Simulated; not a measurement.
Results of a calculation; reference values are marked as such.
All-electron atom: the einsteinium ion Es2+ in [Rn] 5f11. Code: a radial shooting solver on a logarithmic mesh with Libxc functionals. Model: Dirac Kohn-Sham, PBE, spin-unpolarised, spherical densities, point nucleus; open shells are shared between the two j in proportion to 2j + 1; speed of light set to 205.554 atomic units (1.5 times the physical value, a model run).

Normalised radial functions P(r) = r R(r) (large component), r in bohr:

r	5f7/2
0.001915	0.0000
0.002575	0.0000
0.003461	0.0000
0.004654	0.0000
0.006257	0.0000
0.008345	0.0001
0.01122	0.0003
0.01508	0.0008
0.02028	0.0024
0.02727	0.0065
0.03666	0.0171
0.04929	0.0421
0.06627	0.0949
0.08909	0.1919
0.1188	0.3321
0.1598	0.4849
0.2148	0.5426
0.2888	0.3725
0.3883	-0.0648
0.522	-0.6105
0.7018	-0.9797
0.9436	-1.0074
1.269	-0.7848
1.692	-0.5029
2.275	-0.2626
3.058	-0.1105
4.112	-0.0350
5.529	-0.0072

5f7/2: eigenvalue -22.216 eV, 1 radial node at r = 0.374 bohr, <r> = 1.09 bohr, 90 % of the charge inside 1.75 bohr.

The run behind this took 0.2 s of wall time on one thread (processor not recorded).
